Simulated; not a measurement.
Ideal-gas functions of CH3FIIn (`[CH3][In]([F])[I]`) at 600 K and 1 bar, from a frequency run at PBE0-D4/def2-TZVP.

Molar mass 275.75 g/mol, point group Cs (symmetry number 1), electronic degeneracy 1, moments of inertia 107.122, 600.731, 704.673 u Å². Harmonic wavenumbers (cm⁻¹, unscaled): 21, 79, 110, 119, 204, 519, 582, 730, 751, 1192, 1446, 1446, 3076, 3176, 3187.

Use S(trans) = R[1.5 ln M + 2.5 ln T − 1.1517]; rotational temperatures θ = 24.2544 K / I; S(rot) = R[ln(√π/σ · √(T³/θAθBθC)) + 1.5]; for each mode x = 1.438777 ν̃/T, S = R[x/(eˣ − 1) − ln(1 − e⁻ˣ)] and H = RT x/(eˣ − 1); 1 cm⁻¹ = 0.0119627 kJ/mol; R = 8.31446 J/(mol·K).

Question: By hand: the entropy, in J/(mol·K).

Answer: Translation 193.5. Rotation: θ = 0.2264, 0.0404, 0.0344 K, giving 130.5. Vibration, mode by mode: 33.16, 22.16, 19.42, 18.77, 14.34, 7.01, 6.19, 4.65, 4.46, 1.94, 1.19, 1.19, 0.04, 0.04, 0.03, in all 134.6. Electronic 0.0. Sum 458.6 J/(mol·K).

Question: By hand: H − E and G − E in kJ/mol, counted from the electronic energy.

Answer: Zero-point energy ½ × 16638 × 0.0119627 = 99.5; thermal vibration 32.4; translation, rotation and pV give 4 RT = 20.0. H − E = 151.9 kJ/mol, and G − E = 151.9 − 600 × 458.6/1000 = -123.3 kJ/mol.

Vibration gives 29 % of the entropy, 93.5 J/(mol·K) of it from the modes under 150 cm⁻¹: soft modes count most, and the harmonic formula is weakest for them.

Wall-clock times of runs on this molecule (7 atoms): PBE0-D4/def2-TZVP relaxation, 29 s; PBE0-D4/def2-TZVP vibrational analysis, 1.7 min. They ran on 4 threads (processor not recorded). The program was a development build.
